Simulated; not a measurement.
Values are calculated unless marked as measured or tabulated.
All-electron atom: Pu88+ in [He] 2s2 2p2. Code: a radial shooting solver on a logarithmic mesh with Libxc functionals. Model: non-relativistic Kohn-Sham, PBE, spin-polarised, spherical densities, point nucleus; open shells are filled with parallel spins first (spin-orbit coupling, left out, can overturn this in heavy ions); relativity is left out, which matters for an element this heavy.

Radial electron density D(r) = 4 pi r^2 rho(r):

r (bohr)  D(r) (e/bohr)  spin D(r)
0.001021          6.342   0.000231
0.001267          9.327   0.000805
0.001572          13.56    0.00226
0.001952          19.45    0.00575
0.002403          27.08     0.0135
0.002982          37.39     0.0314
0.003701          50.28     0.0713
0.004593          65.43      0.158
0.005701          81.74      0.341
0.007075          97.08      0.714
0.008781          108.3       1.45
0.0109            112.1       2.83
0.01353           106.0       5.26
0.01679           91.05       9.23
0.02083           72.66       15.1
0.02586           59.12       22.5
0.03184           56.49       29.8
0.03951           62.99       34.9
0.04904           68.71       34.6
0.06086           62.51       27.9
0.07554           43.30       17.3
0.09375           21.32       7.82
0.1164            6.931       2.37
0.1444            1.357      0.441
0.1792           0.1426     0.0444
0.2224         0.006949    0.00210
0.2761        0.0001313  0.0000388

D(r) has 2 maxima, at r = 0.0106, 0.0498 bohr, and minima at 0.0301 bohr, inside which lie 2.25 electrons.

The calculation behind this needed 0.09 s (wall time) on one thread (processor not recorded).
